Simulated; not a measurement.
Computed with an electronic-structure code on PBE0-D4/def2-TZVP structures; ΔE is electronic, products minus reactants. CCSD(T)/CBS adds triple-zeta CCSD(T) − MP2 to the extrapolated MP2 energy (def2 sets, frozen cores). This one scheme is used for every species. Functionals use def2-TZVPP. One conformer a species, not always the lowest.

`N[SiH2]C=S` + H₂O → `O[SiH2]C=S` + NH₃  (formal hydrolysis of the Si–N bond)

```tsv
level	ΔE (kJ/mol)
LC-ωPBE	-46.0
SCS-MP2/def2-QZVPP	-47.9
```

(1) What does CCSD(T)/CBS give? (Best estimate.)

Largest T1 diagnostic among the species: 0.015.

Answers

(1) The program gave: -46.1 kJ/mol. The listed levels differ from it by 0.1, -1.8 kJ/mol.

The D4 term adds +3.0 kJ/mol with B3LYP and +1.7 kJ/mol with PBE0; it sums over pairs of atoms, weighted by their polarisabilities, and B3LYP, whose exchange is more repulsive, gets the larger term. Leaving LDA and LC-ωPBE aside and taking each functional with its dispersion term where it has one, the values, not all of them listed here, spread over 7.6 kJ/mol, from B97M-V to revPBE-D4.

B3LYP here is the variant with VWN-RPA as its local correlation; programs differ in this.

CCSD(T)/CBS has its own doubt, a few kJ/mol and more with outer-core shells, so smaller differences from it don't rank the levels.

Wall-clock times of runs on species here (3 to 9 atoms): revPBE-D4/def2-TZVPP single point (4 runs), 0.2 to 3.2 s each; PBE0-D4/def2-TZVP vibrational analysis (4 runs), 0.8 s to 2.4 min each. They ran on 2 threads of AMD EPYC 7R13 or Arm Neoverse V1 (where recorded). Some hosts were shared, and the program was a development build.
